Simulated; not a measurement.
A made-up structure of CH2BLiN, doublet:

Li1  (-1.577, -2.102, -0.472)
N2  (-0.500, -0.526, -0.084)
B3  (0.976, 0.132, -0.250)
C4  (-0.181, 0.927, 0.487)
H5  (2.179, -0.129, -0.754)
H6  (-0.897, 1.698, 1.073)
(Å)

It is relaxed with PBE-D4/def2-SVP and then PBE0-D4/def2-TZVP. Atoms count as bonded within 1.22 times the sum of their covalent radii (H–H: 0.88 Å). The end point is not checked to be a true minimum.

(1) Does its bonding change? (A judgement: the text doesn't fix the answer.)

Answers

(1) Computed: No: no bond forms or breaks.

Where it ends: The first stage lowers the energy by 1.38 eV in 7 steps. It ends as CH₂BLiN ([Li][N]1[BH][CH]1):
Li1  (-1.407, -1.877, -0.422)
N2  (-0.447, -0.469, -0.075)
B3  (0.872, 0.118, -0.223)
C4  (-0.162, 0.827, 0.435)
H5  (1.946, -0.115, -0.673)
H6  (-0.801, 1.516, 0.959)
(Å)

Labels in which every atom is bracketed show which atoms are joined, not bond orders.

For scale, one of the runs: PBE0-D4/def2-TZVP relaxation, 119 basis functions, launched by `dft run in.yaml --threads 2 --pin off --events-out ev --progress --plain --max-ram 4352MiB`. Hardware: 2 CPU threads of an Arm Neoverse V1, shared host. Wall time about 50 s.
